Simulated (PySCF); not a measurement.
**Interval between two levels of Po(2+) by level of theory**

Po(2+) [Xe] 4f14 5d10 6s2 6p2 [3P2, M_J = 2] → Po(2+) [Xe] 4f14 5d10 6s1 6p3 [5S2, M_J = 2], as a difference of total energies. All numbers are calculated (PySCF 2.14, the two-component X2C-1e Hamiltonian, in x2c-SVPall-2c with one added diffuse shell each of s, p type (8s12p7d2f, 93 functions)). Correlated levels: [Kr] 4d10 4f14 frozen; the 22 highest virtual spinors dropped. "Screened" scales the spin-orbit matrix elements by Boettger's factors to mimic the two-electron term; Breit and QED terms are absent.

```tsv
method	interval between two levels (cm⁻¹)
GHF (spin-free)	64546
GMP2 (spin-free)	78218
GHF (screened spin-orbit)	59592
GMP2 (screened spin-orbit)	71793
```

The labels give the starting determinants; with spin-orbit coupling the two ends relaxed to ⟨J²⟩ = 6.01, ⟨L²⟩ = 4.12, ⟨S²⟩ = 1.28 and ⟨J²⟩ = 6.01, ⟨L²⟩ = 0.54, ⟨S²⟩ = 5.62.
